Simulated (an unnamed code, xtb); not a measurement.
# Relative energy of two isomers of C3H8Ge

Structure a: `C=[C](C)[GeH3]`, a singlet. Structure b: `C/C=[CH]/[GeH3]`, a singlet. Both are isolated molecules in the gas phase, relaxed with r2SCAN-D4/def2-SVP.

a (Å):

```xyz
12

C    -1.5972   -0.0931   -0.4279
C    -0.6789   -1.0709   -0.3654
C    -1.0455   -2.5205   -0.2158
Ge    1.2183   -0.6253   -0.4706
H    -1.3227    0.9615   -0.5374
H    -2.6713   -0.3176   -0.3714
H    -0.5996   -2.9541    0.6964
H    -2.1374   -2.6616   -0.1640
H    -0.6617   -3.1193   -1.0605
H     1.8637   -1.3349   -1.6750
H     1.9469   -1.1064    0.7975
H     1.3833    0.8937   -0.6166
```

b (Å):

| atom | x (Å) | y (Å) | z (Å) |
| --- | --- | --- | --- |
| C | -2.0298 | -2.2719 | -1.0444 |
| C | -0.9942 | -1.2280 | -0.7731 |
| C | 0.0781 | -1.3774 | 0.0232 |
| Ge | 1.3803 | 0.0195 | 0.3295 |
| H | -3.0326 | -1.9188 | -0.7471 |
| H | -2.0908 | -2.4953 | -2.1237 |
| H | -1.8180 | -3.2086 | -0.5072 |
| H | -1.1491 | -0.2644 | -1.2827 |
| H | 0.2221 | -2.3447 | 0.5269 |
| H | 2.7847 | -0.4323 | -0.1089 |
| H | 1.4536 | 0.3854 | 1.8226 |
| H | 0.9702 | 1.2609 | -0.4784 |

Runs give these differences E(b) − E(a): GFN2-xTB −1.03 kcal/mol; HF/STO-3G −1.91 kcal/mol (at GFN2-xTB geometries); r2SCAN-D4/def2-SVP//GFN2-xTB −0.50 kcal/mol.

Task: Estimate E(b) − E(a) at the level CCSD(T)/def2-SVP + ΔMP2/def2-TZVPP.

Result: Too close to call at this level: CCSD(T)/def2-SVP + ΔMP2/def2-TZVPP gives E(b) − E(a) = −0.49 kcal/mol.

How the difference moves with the method:

```json
{"level": "GFN2-xTB", "geometry": "GFN2-xTB", "E(b) − E(a) (kcal/mol)": "−1.03", "departure from the last row (kcal/mol)": "−0.54", "job, with rough time for the two": "optimisation"}
{"level": "HF/STO-3G", "geometry": "GFN2-xTB", "E(b) − E(a) (kcal/mol)": "−1.91", "departure from the last row (kcal/mol)": "−1.42", "job, with rough time for the two": "single point, 0.99 s"}
{"level": "r2SCAN-D4/def2-SVP//GFN2-xTB", "geometry": "GFN2-xTB", "E(b) − E(a) (kcal/mol)": "−0.50", "departure from the last row (kcal/mol)": "−0.01", "job, with rough time for the two": "single point, 5.7 s"}
{"level": "r2SCAN-D4/def2-SVP", "geometry": "r2SCAN-D4/def2-SVP", "E(b) − E(a) (kcal/mol)": "−1.12", "departure from the last row (kcal/mol)": "−0.62", "job, with rough time for the two": "optimisation, 2.3 min"}
{"level": "HF/def2-SVP", "geometry": "r2SCAN-D4/def2-SVP", "E(b) − E(a) (kcal/mol)": "−2.01", "departure from the last row (kcal/mol)": "−1.52", "job, with rough time for the two": "part of the CCSD(T) run"}
{"level": "MP2/def2-SVP", "geometry": "r2SCAN-D4/def2-SVP", "E(b) − E(a) (kcal/mol)": "−0.73", "departure from the last row (kcal/mol)": "−0.24", "job, with rough time for the two": "part of the CCSD(T) run"}
{"level": "CCSD(T)/def2-SVP", "geometry": "r2SCAN-D4/def2-SVP", "E(b) − E(a) (kcal/mol)": "−0.83", "departure from the last row (kcal/mol)": "−0.33", "job, with rough time for the two": "single point"}
{"level": "CCSD(T)/def2-SVP + ΔMP2/def2-TZVPP", "geometry": "r2SCAN-D4/def2-SVP", "E(b) − E(a) (kcal/mol)": "−0.49", "departure from the last row (kcal/mol)": "", "job, with rough time for the two": "single point, 44 s"}
```

As drawn, both hold the same kinds of bond in the same numbers.

The largest departure from CCSD(T)/def2-SVP + ΔMP2/def2-TZVPP is that of HF/def2-SVP, 1.52 kcal/mol. The last row adds to CCSD(T) the change of the MP2 difference between the two basis sets, here +0.33 kcal/mol.

With thermal terms from frequencies at re-optimised GFN2-xTB minima (ideal gas, soft modes damped towards free rotors, one conformer each, 298.15 K, 1 atm): the zero-point term adds +0.12 kcal/mol; ΔH is −0.32 and ΔG −0.40 kcal/mol.

The correlated steps freeze 12 core orbitals; the filled d shell of Ge is correlated, in a basis made for valence electrons. Codes used: unnamed code, xtb 6.7.1; the last row on 2 threads of Intel(R) Xeon(R) Platinum 8259CL CPU @ 2.50GHz (Skylake/Cascade Lake) on a shared host.
